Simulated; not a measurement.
**Redistribution: C2H6O2Si + Si3H8O3 → C2H6O3Si + Si3H8O2**

Gas-phase species: C2H6O2Si `C=C[SiH](O)O`, singlet; Si3H8O3 `O[Si](O)([SiH3])O[SiH3]`, singlet; C2H6O3Si `C=C[Si](O)(O)O`, singlet; Si3H8O2 `O[SiH]([SiH3])O[SiH3]`, singlet. The partners trade H for OH; both sit on Si, so the bond types are kept.

Shapes, held fixed at every level: PBE0-D4/def2-TZVP. Flexible molecules stand in one conformer, not always the lowest. Programs: an electronic-structure code. Electronic energies: no zero-point or thermal term.

Q: Estimate ΔE of this reaction.

A: The highest level, CCSD(T)/CBS estimate, gives ΔE = +4.7 kJ/mol; the levels span +3.7 to +5.3. The column of differences is taken from that level and isn't an error. No measured value is set beside it here. The CBS estimate extrapolates MP2 from def2-TZVPP and def2-QZVPP and adds CCSD(T) − MP2 in the triple-zeta set, cores frozen.

```json
{"level": "B3LYP-D4/def2-TZVPP", "kind": "global hybrid", "ΔE (kJ/mol)": "+4.8", "less CCSD(T)/CBS estimate": "+0.1"}
{"level": "PBE0-D4/def2-TZVPP", "kind": "global hybrid", "ΔE (kJ/mol)": "+3.7", "less CCSD(T)/CBS estimate": "-1.0"}
{"level": "wB97X-V/def2-TZVPP", "kind": "range-separated hybrid", "ΔE (kJ/mol)": "+4.8", "less CCSD(T)/CBS estimate": "+0.1"}
{"level": "B2PLYP/def2-TZVPP", "kind": "double hybrid", "ΔE (kJ/mol)": "+5.3", "less CCSD(T)/CBS estimate": "+0.6"}
{"level": "MP2/def2-TZVPP", "kind": "perturbation theory", "ΔE (kJ/mol)": "+5.3", "less CCSD(T)/CBS estimate": "+0.6"}
{"level": "CCSD/def2-TZVPP", "kind": "coupled cluster or CI", "ΔE (kJ/mol)": "+4.0", "less CCSD(T)/CBS estimate": "-0.7"}
{"level": "CCSD(T)/CBS estimate", "kind": "coupled cluster or CI", "ΔE (kJ/mol)": "+4.7", "less CCSD(T)/CBS estimate": "0.0"}
```

Time and hardware: 27 timed runs behind this (inputs of 11 to 14 atoms) took 1.9 s to 6.3 min of wall time each (median 7.5 s), on 2 to 4 threads of various AMD EPYC and Arm Neoverse processors (where recorded), plus one NVIDIA H100 GPU for 9 of the runs. Some hosts and some GPUs were shared, so the times are rough. The program was a development build.
